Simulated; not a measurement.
Rf IV, configuration [Rn] 5f14 7s1 (the NIST ground configuration). Method: non-relativistic Kohn-Sham, exchange-only LDA, spin-polarised, spherical densities, point nucleus; open shells are filled with parallel spins first (spin-orbit coupling, left out, can overturn this in heavy ions); relativity is left out, which matters for an element this heavy; computed with a radial shooting solver on a logarithmic mesh with Libxc functionals.

Normalised radial functions P(r) = r R(r), r in bohr:

| r | 6s up | 6p up |
|---|---|---|
| 0.000909 | 0.0345 | 0.0009 |
| 0.001242 | 0.0454 | 0.0017 |
| 0.001696 | 0.0591 | 0.0031 |
| 0.002336 | 0.0758 | 0.0057 |
| 0.003192 | 0.0939 | 0.0101 |
| 0.004395 | 0.1120 | 0.0179 |
| 0.006005 | 0.1248 | 0.0307 |
| 0.008203 | 0.1254 | 0.0509 |
| 0.0113 | 0.1024 | 0.0814 |
| 0.01543 | 0.0468 | 0.1201 |
| 0.02108 | -0.0432 | 0.1602 |
| 0.02904 | -0.1482 | 0.1812 |
| 0.03967 | -0.2041 | 0.1474 |
| 0.05419 | -0.1366 | 0.0303 |
| 0.07463 | 0.0772 | -0.1492 |
| 0.102 | 0.2718 | -0.2503 |
| 0.1404 | 0.1773 | -0.1062 |
| 0.1918 | -0.2091 | 0.2200 |
| 0.2621 | -0.3791 | 0.3293 |
| 0.3609 | 0.0778 | -0.0658 |
| 0.493 | 0.5523 | -0.4871 |
| 0.6735 | 0.2108 | -0.2584 |
| 0.9276 | -0.6520 | 0.4835 |
| 1.267 | -1.0320 | 0.9417 |
| 1.731 | -0.7516 | 0.8223 |
| 2.384 | -0.2982 | 0.4147 |
| 3.257 | -0.0645 | 0.1232 |
| 4.485 | -0.0059 | 0.0174 |
| 6.128 | -0.0002 | 0.0010 |
| 8.371 | 0.0000 | 0.0000 |

6s up: eigenvalue -75.356 eV, 5 radial nodes at r = 0.0184, 0.0675, 0.164, 0.347, 0.730 bohr, <r> = 1.39 bohr, 90 % of the charge inside 1.97 bohr. 6p up: eigenvalue -56.265 eV, 4 radial nodes at r = 0.0574, 0.156, 0.347, 0.759 bohr, <r> = 1.54 bohr, 90 % of the charge inside 2.21 bohr.

Cost: the calculation behind this took 0.32 s (wall time) on one thread (processor not recorded).
